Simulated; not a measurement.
Results of a calculation; reference values are marked as such.
The hassium ion Hs2+ inside a hard spherical wall (all orbitals vanish at R), configuration held at [Rn] 5f14 6d5 7s1 and not refilled when levels cross. Code: a radial shooting solver on a logarithmic mesh with Libxc functionals. Model: scalar-relativistic Kohn-Sham, r2SCAN, spin-unpolarised, spherical densities, finite nucleus; meta-GGA in the generalised Kohn-Sham scheme; Fermi nuclear charge, rms radius 5.97 fm (estimated from 0.836 A^(1/3) + 0.57 fm). Eigenvalues in eV, with the zero of energy where the potential of the charges vanishes at infinity; a dash marks a level that is unbound or too diffuse for the functional's potential to be trusted. A positive occupied level is held by the wall or, in an anion where self-interaction has pushed it up, behind a barrier. The pressure on the wall is -dE/dV.

R (bohr),E (hartree),kinetic (hartree),e(6p),e(5f),e(7s),e(6d),"e(7p, empty)","e(7d, empty)",pressure (GPa)
free,-42529.4316,54627.188,-67.676,-63.275,-23.749,-23.125,-13.446,-,0
20,-42529.4316,54627.188,-67.676,-63.275,-23.749,-23.125,-13.446,-,< 0.0001
10,-42529.4316,54627.188,-67.676,-63.275,-23.749,-23.125,-13.445,-5.909,< 0.0001
8,-42529.4315,54627.189,-67.674,-63.272,-23.747,-23.123,-13.407,-5.176,0.00377
6,-42529.4280,54627.233,-67.559,-63.150,-23.628,-23.020,-12.799,-1.855,0.485
5,-42529.4040,54627.455,-67.066,-62.614,-23.037,-22.564,-11.012,3.525,5.14
3,-42528.0043,54635.102,-58.149,-52.302,-4.373,-11.660,22.824,61.198,770
2.5,-42525.1576,54648.790,-48.122,-41.149,23.450,2.871,64.491,117.87,3690

Cost: 8 timed runs behind this needed 0.18 to 0.19 s of wall time each (median 0.18 s), on one thread (processor not recorded).
